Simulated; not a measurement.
The structure below was handed to an optimiser as a first guess. [silanone]+ (intended: bonds Si1–O2, Si1–H3, Si1–H4), all coordinates scaled by 0.88.

```xyz
4

Si    -0.0062     0.0351     0.0001
O     -0.2304     1.3395    -0.0003
H     -0.9178    -0.8658    -0.0123
H      1.1544    -0.5088     0.0126
```
Charge +1, spin multiplicity 2.

The numbers are results of frozen-core CCSD(T)/def2-TZVP, unrestricted as run, not measurements.

After 7 energy evaluations the energy has fallen by 89.5 kcal/mol and the intended bonds are there. The end point (C2v): minimum.

Final geometry:
```xyz
4

Si     0.0156    -0.0905     0.0000
O     -0.2584     1.5009     0.0003
H     -1.1880    -0.9306    -0.0159
H      1.4308    -0.4797     0.0156
```

Another start of this set ends 41.4 kcal/mol lower at this level (bonds 1 H–O, 1 H–Si, 1 O–Si; Cs). At the end point <S²> of the reference = 0.76. Bonds are judged by distance (1.2 times the sum of covalent radii, 1.32 for bridging hydrogen, 1.5 where pieces are held stiffly; atoms across a flat four-ring of two O, N, S or halogen bridges, and doubly bridged s-block atoms, are not joined).
